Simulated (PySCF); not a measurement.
ClO, doublet, at a GFN2-xTB geometry; HF/pcseg-1 in PySCF.

Starting point, a job that works:

Here is a job for PySCF.
```python
from pyscf import gto, scf

mol = gto.Mole()
mol.atom = '''
    Cl   -0.00000000   -0.00000000   -0.49281646
    O     0.00000000    0.00000000    1.04723499
'''
mol.basis = 'pcseg-1'
mol.spin = 1
mol.verbose = 4
mol.build()

mf = scf.UHF(mol)
mf.kernel()
```

It converges to -534.18838 Eh.

Edit:
```diff
 mol.spin = 1
+mol.max_memory = 4
 mol.build()
```

Predict the outcome of the edited job.

max_memory was typed in GB, but PySCF reads MB. The program accepts it and gives the same energy as the correct input, -534.18838 Eh, so here the slip does no harm.

Edit:
```diff
 mol.atom = '''
-    Cl   -0.00000000   -0.00000000   -0.49281646
+Cl    0.00000000    0.00000000    0.35421184
```

What does the program do after this edit?

Atom 1 was placed far too close to atom 2. The run ends without an error, but with the wrong result: -528.72403 Eh against -534.18838 Eh for the correct input (5.46 Eh). Signs: nuclear repulsion 103.85 Eh in place of 46.73 Eh.

Edit:
```diff
 mf = scf.UHF(mol)
+mf.max_cycles = 200
+mf.conv_tol = 1e-2
 mf.kernel()
```

What happens when this is run?

mf.max_cycles is no attribute (max_cycle is), and conv_tol is loose. The run ends without an error, but with the wrong result: -534.18445 Eh against -534.18838 Eh for the correct input (2.47 kcal/mol).

Edit:
```diff
 mol.atom = '''
-    Cl   -0.00000000   -0.00000000   -0.49281646
-    O     0.00000000    0.00000000    1.04723499
+Cl   -0.00000000   -0.00000000   -0.93128814
+O     0.00000000    0.00000000    1.97898732
 '''
```

What happens when this is run?

Coordinates in bohr were typed where the program reads ångström. The run ends without an error, but with the wrong result: -534.00927 Eh against -534.18838 Eh for the correct input (112.4 kcal/mol). Signs: nuclear repulsion 24.73 Eh in place of 46.73 Eh. At this stretched distance the SCF stays on a nearly spin-pure solution (⟨S²⟩ = 0.755), not the lower, spin-broken UHF one that leads to ground-state atoms, so the difference is not the energy needed to stretch the bond.
